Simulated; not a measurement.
`C=C=NCS` + BH₃ → `BCN=C=C` + H₂S  (formal exchange of groups at a C–S bond)

Calculated with an electronic-structure code (gas phase, PBE0-D4/def2-TZVP geometries, no zero-point term in ΔE). CCSD(T)/CBS adds triple-zeta CCSD(T) − MP2 to the extrapolated MP2 energy (def2 sets, frozen cores). This one scheme is used for every species. Functionals use def2-TZVPP. B3LYP here is the variant with VWN-RPA as its local correlation; programs differ in this. One conformer a species, not always the lowest.

```csv
level,ΔE (kJ/mol),difference from CCSD(T)/CBS
PBE0-D4,-62.9,-4.4
B3LYP-D4,-59.6,-1.1
ωB97M-V,-61.8,-3.3
B2PLYP,-59.7,-1.2
PBE,-65.1,-6.6
r2SCAN,-64.5,-6.0
HF/def2-TZVPP,-56.5,2.0
CCSD/def2-TZVPP,-59.9,-1.4
MP2/CBS(def2),-55.9,2.6
CCSD/CBS(def2),-60.1,-1.6
CCSD(T)/CBS,-58.5,0
```

Largest T1 diagnostic among the species: 0.013.

The D4 term adds +3.2 kJ/mol with B3LYP and +1.7 kJ/mol with PBE0; it sums over pairs of atoms, weighted by their polarisabilities, and B3LYP, whose exchange is more repulsive, gets the larger term.

CCSD(T)/CBS has its own doubt, a few kJ/mol and more with outer-core shells, so smaller differences from it don't rank the levels.

Wall times of runs on species here (3 to 11 atoms): B97M-V/def2-TZVPP single point (3 runs), 0.55 to 11 s each on 2 threads; CCSD(T)/def2-TZVPP single point (4 runs), 0.3 s to 8.4 min each on 2 to 4 threads. They ran on Arm Neoverse V1 or Arm Neoverse V2 (where recorded). Some hosts were shared, so the times are rough. The program was a development build.
